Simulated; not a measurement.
Program: an electronic-structure code.

The input (input.yaml):

```yaml
accuracy: low
crystal:
  lattice:
    - [8.995883, 0.0, 0.0]
    - [0.0, 8.995883, 0.0]
    - [0.0, 0.0, 8.995883]
  atoms:
    - { symbol: C, position: [1.06623872, 0.35275249, 0.68792772] }
    - { symbol: F, position: [0.95988489, 0.33827196, 0.59070867] }
    - { symbol: F, position: [1.08217908, 0.22180559, 0.76062465] }
    - { symbol: F, position: [1.19440885, 0.38243114, 0.61771215] }
    - { symbol: F, position: [1.02813375, 0.4686502, 0.77675857] }
    - { symbol: C, position: [0.42739743, 0.55761362, 1.05804723] }
    - { symbol: F, position: [0.5515754, 0.60474998, 0.99671012] }
    - { symbol: F, position: [0.44530196, 0.47323703, 1.17964841] }
    - { symbol: F, position: [0.34540842, 0.68335534, 1.09701693] }
    - { symbol: F, position: [0.35273227, 0.48264239, 0.94891024] }
    - { symbol: C, position: [0.06078909, 0.36718639, 0.2115108] }
    - { symbol: F, position: [0.13980745, 0.48771518, 0.18901577] }
    - { symbol: F, position: [-0.08024811, 0.41418723, 0.22421345] }
    - { symbol: F, position: [0.05831963, 0.29297757, 0.08679076] }
    - { symbol: F, position: [0.1091337, 0.28482248, 0.32190641] }
    - { symbol: C, position: [0.22231777, 0.81611108, 0.60859366] }
    - { symbol: F, position: [0.27016959, 0.76662988, 0.73586766] }
    - { symbol: F, position: [0.08015919, 0.85775812, 0.60907303] }
    - { symbol: F, position: [0.30852433, 0.9304365, 0.56586828] }
    - { symbol: F, position: [0.23510859, 0.71716026, 0.49372707] }
    - { symbol: C, position: [0.7644183, 0.66631292, 0.43985847] }
    - { symbol: F, position: [0.78246008, 0.80755736, 0.40197271] }
    - { symbol: F, position: [0.91265756, 0.60392151, 0.41761831] }
    - { symbol: F, position: [0.72165292, 0.64813158, 0.58093376] }
    - { symbol: F, position: [0.66857973, 0.59701997, 0.35169913] }
    - { symbol: C, position: [0.93988857, 0.83521333, 0.04103794] }
    - { symbol: F, position: [0.99343438, 0.83656148, -0.09677462] }
    - { symbol: F, position: [0.96517387, 0.96922195, 0.10508036] }
    - { symbol: F, position: [0.79268841, 0.80878365, 0.04121271] }
    - { symbol: F, position: [1.00893038, 0.73042198, 0.12453101] }
    - { symbol: C, position: [0.52112291, 0.10512924, 0.17135191] }
    - { symbol: F, position: [0.62657107, 0.14521385, 0.07800751] }
    - { symbol: F, position: [0.50568801, 0.19919272, 0.28857314] }
    - { symbol: F, position: [0.39324462, 0.09872903, 0.09345837] }
    - { symbol: F, position: [0.54282799, -0.03740767, 0.22166729] }
    - { symbol: C, position: [0.60076449, 0.12234706, 0.7278485] }
    - { symbol: F, position: [0.72549277, 0.19445007, 0.77599913] }
    - { symbol: F, position: [0.60340479, -0.00829212, 0.7996929] }
    - { symbol: F, position: [0.48743199, 0.20889263, 0.76231596] }
    - { symbol: F, position: [0.60188144, 0.0984851, 0.57941523] }
basis:
  ecutwfc: 420.0
kpoints:
  mp_grid: { grid: [1, 1, 1] }
hamiltonian:
  xc: pbe
  dispersion: d3bj
scf:
  occupations: { method: fermi_dirac, width: 0.02 }
  lower_state_search: "off"
  max_iter: 69
md:
  timestep: 3
  n_steps: 25
  ensemble: nve
  temperature: 400.0
  initial_velocities: maxwell_boltzmann
  seed: 194549
  friction: 0.02
  temperature_schedule: [{ n_steps: 10, end_temperature: 100.0 }]
```

Launched with:

```bash
$ dft run input.yaml --threads 2 --pin off --max-ram 5120MiB --backend cpu --events-out ev --progress --plain --runs-dir out
```

What does the program answer?

The input was rejected before any iteration.

```
Error: invalid value for `md.friction`: only applies to ensemble: nvt_langevin or npt_langevin — drop it or switch ensemble
```

Timing: the PBE-D3(BJ) dynamics run behind this (40 atoms in its input) lasted 0.02 s of wall time on 2 threads of Arm Neoverse V1. The host was shared, and the program was a development build.
